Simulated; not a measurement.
Kinetic energies: the exact non-interacting value of the Kohn-Sham orbitals and orbital-free approximations, as 100 (|E| - |E exact|)/|E exact|, negative where the magnitude is too small. Species: C2+ [He] 2s2; He+ 1s1. Method: non-relativistic Kohn-Sham, LDA (Slater exchange, Perdew-Wang correlation), spin-polarised, spherical densities, point nucleus; computed with a radial shooting solver on a logarithmic mesh with Libxc functionals. Every spin shell is full or empty, so the densities are truly spherical. Functionals are evaluated on that one density, not self-consistently.

functional           C2+      He+
exact (hartree)  35.9502  1.92380
Thomas-Fermi      -10.52    -8.60
von Weizsacker     -9.43    0.00
TF + vW           +80.06   +91.40
APBEK              -0.41    +1.88
revAPBEK           +0.38    +2.77
Pearson            -4.59    -2.53
LKT               +51.69   +62.25
DePristo-Kress     -1.81    +2.63
Ernzerhof          +1.53    +6.35

Timing: of two timed runs behind this, the shorter took 0.07 s of wall time and the longer 0.09 s, on one thread (processor not recorded).
